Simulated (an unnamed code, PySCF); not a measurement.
Al2(mu-NH2)2(H)4 (Al2H8N2), SMILES [AlH2][NH2].[NH2][AlH2] (of the two monomers; the molecule is their bridged dimer), neutral, multiplicity 1. Atoms are numbered in the order given.

```xyz
12

Al     0.0000     0.0000    -1.4227
Al     0.0000     0.0000     1.4227
N      0.0000    -1.3629     0.0000
H      0.8169    -1.9749     0.0000
H     -0.8169    -1.9749     0.0000
H     -1.4053     0.0000    -2.1772
H      1.4053     0.0000    -2.1772
N      0.0000     1.3629     0.0000
H      0.8169     1.9749     0.0000
H     -0.8169     1.9749     0.0000
H     -1.4053     0.0000     2.1772
H      1.4053     0.0000     2.1772
```

The structure is a stationary point at PBE0-D3(BJ)/def2-SVP. The isomer is the one that the SMILES or the coordinates give; other isomers of the formula were not compared.

Vertical ionisation energy (IE) and electron affinity (EA) in eV. Rows of orbital energies are one-electron estimates. Where ΔSCF, EOM or ADC give a negative EA the extra electron is unbound and the value depends on the basis.

```json
[
 {"level": "−ε(HOMO), −ε(LUMO), B3LYP/def2-TZVP (PySCF)", "IE": "7.78", "EA": "0.48"},
 {"level": "−ε(HOMO), −ε(LUMO), PBE/def2-TZVP (PySCF)", "IE": "6.69", "EA": "1.01"},
 {"level": "ΔSCF, CAM-B3LYP/def2-TZVPD (unnamed code), final states of multiplicity 2 and 2", "IE": "(withheld)", "EA": "(withheld)"},
 {"level": "ΔSCF, PBE/def2-TZVPD (unnamed code), final states of multiplicity 2 and 2", "IE": "9.30", "EA": "-0.51"}
]
```

Question: Complete the blanks. (Estimate from the structure and the level; the computed values follow.)

Answer: 
- ΔSCF, CAM-B3LYP/def2-TZVPD (unnamed code), final states of multiplicity 2 and 2, IE: 10.30
- ΔSCF, CAM-B3LYP/def2-TZVPD (unnamed code), final states of multiplicity 2 and 2, EA: -0.85

Question: What vertical singlet–triplet gap does ΔSCF give with CAM-B3LYP/def2-TZVPD (unnamed code) and with PBE/def2-TZVPD (unnamed code)? (An estimate is asked for; the answer gives what the named calculation found.)

Answer: 6.72 and 5.57 eV (triplet above singlet where positive).
